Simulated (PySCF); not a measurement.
Ga(H)2(Me)(NH3) (CH8GaN), SMILES N.[CH3][GaH2] (of its parts, which are bonded in the computed structure), neutral, multiplicity 1.

Geometry optimised at B3LYP-D3(BJ)/def2-SVP. The structure was generated by enumeration; whether it is a known compound was not checked.

Two levels are set side by side: PBE/def2-TZVPD (PySCF) and B3LYP/def2-TZVPD (PySCF). Same geometry, gas phase. Differences are taken from unrounded values.

```csv
quantity,B3LYP
orbital gap (eV),6.02
highest occupied level (eV),-6.90
lowest empty level (eV),-0.88
dipole moment (D),4.71
mean polarisability (bohr³),61.2
```

Task: What does PBE give, and how far is it from B3LYP? (An estimate is asked for; the answer gives what the named calculation found.)

Result: 
| quantity | PBE | PBE minus B3LYP |
|---|---|---|
| orbital gap (eV) | 4.62 | -1.40 |
| highest occupied level (eV) | -5.91 | 0.99 |
| lowest empty level (eV) | -1.28 | -0.40 |
| dipole moment (D) | 4.69 | -0.02 |
| mean polarisability (bohr³) | 63.7 | 2.4 |

PBE's occupied levels lie high since its potential decays too fast outside the molecule; exact exchange lowers them and widens the gap. Loosely held outer electrons make PBE densities more polarisable. Differences between two approximate levels are no errors against the true value.

Rough cost on one machine, each run with all the roots and properties that it gave: B3LYP against PBE within a factor of 2.
